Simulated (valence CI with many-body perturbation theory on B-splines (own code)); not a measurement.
**Ts2+: magnetic and hyperfine properties of the levels**

Computed by valence CI with perturbative core correlation (CI+MBPT): five valence electrons over a frozen Dirac-Fock core [Rn] 5f14 6d10, radial functions for each j: 9 s, 9 p, 8 d, 6 f, 3 g, 1 h, with the one-electron correlation potential Σ1 (screened to all orders), the two-electron term Σ2, the three-electron term Σ3, Breit, model QED; selected single and double excitations, second order for the rest, scaled by the run's own slope (own B-spline code, finite nucleus).

No measured levels were compared; by estimate levels hold to about 250 cm⁻¹ or 0.2 % of their energy and the worst to 1 %, as in measured heavy ions of charge 2 to 7. Core correlation moves these levels by up to 8100 cm⁻¹, and in measured spectra 5 to 20 % of such shifts remained as error; rates that hang on mixing are uncertain with them. The list stops below the first excitations out of the core. The start configuration was taken from a lighter ion of the sequence.

A/g_I is the dipole constant over the nuclear g factor μ/I (μ in nuclear magnetons, uniformly magnetised nucleus), B/Q the quadrupole constant per barn. Both hold the static response of the core; the bare values leave it out. Large factors of s and p1/2 electrons are usually good to 5 to 10 %; those of open d and f shells near neutrality can be off by tens of per cent, and small factors of p3/2, d and f electrons come from cancelling terms and can be off by a factor of two or in sign, in half-filled shells by more. B is blank for J = 1/2, where it vanishes, and for nearly pure S terms. Energies count from the lowest level.

Levels are named by their leading jj configuration (3d3/2^4 stands for four electrons in 3d with j = 3/2), which in mixed levels can hold well under half, so a name can repeat and another be missing.

```tsv
Level	E (cm⁻¹)	g	A/g_I (MHz)	A/g_I bare	B/Q (MHz/b)	B/Q bare
(7s^2 7p1/2^2 7p3/2) J=3/2	0.0	1.372	-2380	-2050	4470	3600
(7s^2 7p1/2^2 8s) J=1/2	61387	2.029	65200	60900		
(7s^2 7p1/2 7p3/2^2) J=3/2	72234	1.458	-30500	-27800	1760	1530
(7s^2 7p1/2 7p3/2^2) J=5/2	77173	1.200	26300	24600	-3.75	34.1
(7s^2 7p1/2^2 7d3/2) J=3/2	79041	0.793	-227	-233	39.4	-194
(7s^2 7p1/2^2 8p1/2) J=1/2	83517	0.666	51200	47400		
(7s^2 7p1/2^2 7d5/2) J=5/2	84501	1.203	-202	-136	-590	-776
(7s^2 7p1/2 7p3/2^2) J=1/2	85396	0.665	113000	104000		
(7s^2 7p1/2^2 8p3/2) J=3/2	100045	1.336	187	206	982	795
(6f5/2 7s^2 7p1/2^2) J=5/2	109152	0.852	211	329	-448	-633
(6f7/2 7s^2 7p1/2^2) J=7/2	110791	1.145	-152	-144	-943	-1120
```

Time and hardware: the calculation behind this took 3.8 min of wall time on one thread of Intel Xeon at 2.3 GHz. The host was shared with other jobs, which can slow a run.
